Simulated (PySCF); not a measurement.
## No⁹⁶⁺: ionisation energy

No⁹⁶⁺ [He] 2s2 2p2 (3P) → No⁹⁷⁺ [He] 2s2 2p1 (2P), as a difference of total energies. Calculation: PySCF 2.14, in an uncontracted even-tempered set (17 s from 93 bohr⁻², ratio 2.2; 13 p from 120 bohr⁻², ratio 2.2; 5 d from 440 bohr⁻², ratio 2.4; 5 f from 660 bohr⁻², ratio 2.4; 4 g from 990 bohr⁻², ratio 2.4); scalar relativity by spin-free X2C-1e. Correlated levels: nothing frozen; virtual orbitals above 40 to 60 times the deepest correlated orbital energy dropped. The calculations carry no spin-orbit coupling.

```csv
method,ionisation energy (eV)
UHF,35689.0
LDA,35675.5
PBE,35686.0
PBE0,35687.0
r2SCAN,35696.1
BLYP,35688.9
BP86,35689.6
MP2 (all electrons),35689.7
SCS-MP2 (all electrons),35689.4
```

Spin-orbit coupling is strong in these open shells (close to jj coupling). The scalar numbers leave it out and a first-order estimate fails, so it can dominate the gap to the real levels.

For this ion Breit and QED terms and the two-electron picture change, all absent here, outweigh the differences among the correlated methods.

For comparison: 40500 ± 400 eV (theoretical estimate listed by NIST; NIST Atomic Spectra Database, ionization energies).
